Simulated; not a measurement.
Results of a calculation; reference values are marked as such.
Fractional charge and spin in the 7s shell of meitnerium: the spin-up occupation runs from 0 to 1 and the spin-down occupation from 0 to 1; the fullest corner is Mt, [Rn] 5f14 6d(up 3.5, down 3.5) 7s(up 1, down 1). Code: a radial shooting solver on a logarithmic mesh with Libxc functionals. Model: scalar-relativistic Kohn-Sham, BLYP, spin-polarised, spherical densities, point nucleus. Energy (eV) minus the two flat planes that join the four corners (they meet along the diagonal where the two added fractions sum to one electron); zero is where a piecewise linear energy would lie.

| down \ up | 0 | 0.25 | 0.5 | 0.75 | 1 |
|---|---|---|---|---|---|
| 0 | 0.000 | -0.762 | -1.011 | -0.755 | 0.000 |
| 0.25 | -0.762 | -0.972 | -0.679 | 0.109 | -0.696 |
| 0.5 | -1.011 | -0.679 | 0.146 | -0.626 | -0.922 |
| 0.75 | -0.755 | 0.109 | -0.626 | -0.888 | -0.686 |
| 1 | 0.000 | -0.696 | -0.922 | -0.686 | 0.000 |

Corners above the fullest one (they belong to Mt+ and the next ion): (up 1, down 0) 11.706 eV, (up 0, down 1) 11.706 eV, (up 0, down 0) 31.733 eV. With half an added electron in each spin the energy lies 0.146 eV from the planes, and with half an added electron in spin up alone -1.011 eV. The planes are only a guide here: the flat-plane condition holds for ground states with one frontier orbital, while this shell lies below other occupied shells, so the corners above the fullest one are inner-hole states and not the ground states of those ions.

Run times: 15 timed runs behind this needed 0.52 to 0.56 s of wall time each (median 0.53 s), on one thread (processor not recorded).
